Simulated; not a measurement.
## Cost against result

Saddle point of CH6Cl2OSi, closed shell (SiH₂Cl₂ ([Cl][SiH2][Cl]) + CH₄O ([CH3][OH]) → CH₄Cl₂OSi ([CH3][O][SiH]([Cl])[Cl]) + H₂; bonds formed: Si1–O7, H2–H6; bonds broken: Si1–H2, H6–O7), PBE0-D4/def2-TZVP structure:

```json
{"atom": "Si1", "x (Å)": "0.1045", "y (Å)": "-1.0100", "z (Å)": "-0.7258"}
{"atom": "H2", "x (Å)": "1.3250", "y (Å)": "-1.3794", "z (Å)": "0.3852"}
{"atom": "Cl3", "x (Å)": "1.2956", "y (Å)": "-1.8346", "z (Å)": "-2.2003"}
{"atom": "Cl4", "x (Å)": "-1.1728", "y (Å)": "-2.2943", "z (Å)": "0.2703"}
{"atom": "H5", "x (Å)": "-0.8677", "y (Å)": "-0.3020", "z (Å)": "-1.5940"}
{"atom": "H6", "x (Å)": "1.1079", "y (Å)": "-0.3585", "z (Å)": "0.7072"}
{"atom": "O7", "x (Å)": "0.4986", "y (Å)": "0.4817", "z (Å)": "0.1979"}
{"atom": "C8", "x (Å)": "-0.4035", "y (Å)": "1.4856", "z (Å)": "0.6612"}
{"atom": "H9", "x (Å)": "-1.1245", "y (Å)": "1.6822", "z (Å)": "-0.1334"}
{"atom": "H10", "x (Å)": "-0.9271", "y (Å)": "1.1400", "z (Å)": "1.5535"}
{"atom": "H11", "x (Å)": "0.1640", "y (Å)": "2.3892", "z (Å)": "0.8781"}
```

Barriers are electronic and count from the start structure reached by relaxing down the imaginary mode.

Program: an electronic-structure code. Basis: as named in each row. Cores are frozen in the correlated methods. B3LYP uses VWN-RPA correlation. Extrapolation: Hartree–Fock as exp(−7.88 √X), correlation as X^−2.97.

Times are rough, for one single point on 8 threads of a shared host (Intel Xeon 6975P-C).

The estimate by CCSD(T) at an estimated basis limit (MP2 extrapolated from triple and quadruple zeta, plus CCSD(T) − MP2 in triple zeta) is 149.9 kJ/mol.

| method | basis | time (s) | barrier (kJ/mol) | method less estimate |
| --- | --- | --- | --- | --- |
| HF | STO-3G | under 1 | 301.4 | 151.5 |
| PBE-D4 | STO-3G | under 1 | 121.3 | -28.6 |
| SPW92 | def2-SVP | under 1 | 89.6 | -60.3 |
| B3LYP-D4 | 6-31G | under 1 | 177.1 | 27.2 |
| PBE-D4 | def2-SVP | under 1 | 122.8 | -27.0 |
| PBE0-D4 | def2-SVP | under 1 | 140.6 | -9.3 |
| SPW92 | def2-TZVPP | under 1 | 88.5 | -61.4 |
| PBE-D4 | def2-TZVPP | 1 | 120.2 | -29.6 |
| BLYP-D4 | def2-TZVPP | 1 | 137.0 | -12.9 |
| wB97M-V | def2-SVP | 2 | 148.9 | -1.0 |
| r2SCAN-D4 | def2-TZVPP | 2 | 128.6 | -21.3 |
| B3LYP-D4 | def2-TZVPP | 2 | 146.8 | -3.1 |
| CAM-B3LYP-D4 | def2-TZVPP | 2 | 148.2 | -1.7 |
| PBE0-D4 | def2-TZVPP | 2 | 135.0 | -14.9 |
| BHLYP-D4 | def2-TZVPP | 2 | 164.9 | 15.0 |
| CCSD(T) | def2-SVP | 2 | 169.3 | 19.4 |
| RPA on PBE | def2-TZVPP | 2 | 154.5 | 4.6 |
| r2SCAN0-D4 | def2-TZVPP | 2 | 139.6 | -10.3 |
| PBE-QIDH | def2-TZVPP | 3 | 143.6 | -6.3 |
| B97M-V | def2-TZVPP | 3 | 140.1 | -9.8 |
| B2PLYP | def2-TZVPP | 3 | 149.6 | -0.3 |
| wB97X-V | def2-TZVPP | 3 | 150.1 | 0.2 |
| wB97M-V | def2-TZVPP | 3 | 146.8 | -3.1 |
| MP2 | def2-QZVPP | 10 | 141.3 | -8.6 |
| CCSD(T) | def2-TZVPP | 32 | 152.0 | 2.1 |

All methods are single points on the PBE0-D4 structures.

No T1 diagnostic of these runs exceeds 0.011.

Labels in which every atom is bracketed show which atoms are joined, not bond orders.
